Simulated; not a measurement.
One composition, many first guesses: C2H7ClSi, drawn as C[C@@H]([SiH3])Cl. Multiplicity 1 throughout.

Atoms are numbered as in this geometry, which each start damages in one way:

```xyz
11

C     -1.1767    -0.6732     0.3401
C     -0.4051     0.5438    -0.1579
Si     1.4418     0.2411    -0.0717
Cl    -0.8573     0.9059    -1.8425
H     -0.9095    -0.8916     1.3962
H     -0.9492    -1.5635    -0.2849
H     -2.2677    -0.4718     0.2909
H     -0.6512     1.4218     0.4755
H      1.8279    -0.0363     1.3197
H      1.7910    -0.9107    -0.9165
H      2.1561     1.4344    -0.5489
```
Charge 0, spin multiplicity 1.

A. bond C1-H5 stretched by 1.4 A
B. H10 moved onto C1
C. all coordinates scaled by 1.40
D. all coordinates scaled by 1.20
E. all coordinates scaled by 0.85
F. positions of C1 and Cl4 exchanged

Question: Which starts end as the molecule drawn (same bond graph) with PBE0/def2-TZVP, restricted as run?

Answer: A, C, D, E. The others end as: B → unit of C2H5Cl + H2Si held by a long Si···H bond of 2.01 Å, CCCl.[SiH2]; F → separated C2H6Si + ClH (closest contact Cl···H 3.6 Å), C=C[SiH3].Cl.

```csv
,first stationary point,ΔE (kcal/mol)
A,minimum,0.0
B,minimum,51.0
C,minimum,0.0
D,minimum,0.0
E,minimum,0.0
F,minimum of the loosely bound pieces,21.0
```

ΔE is the electronic energy of the final structure above the lowest one found. Bonds are judged by distance (1.2 times the sum of covalent radii, 1.32 for bridging hydrogen, 1.5 where pieces are held stiffly; atoms across a flat four-ring of two O, N, S or halogen bridges, and doubly bridged s-block atoms, are not joined). An optimiser finds the nearest stationary point, so a lower structure may exist.
F: Distances between the pieces and their soft modes are only loosely converged.
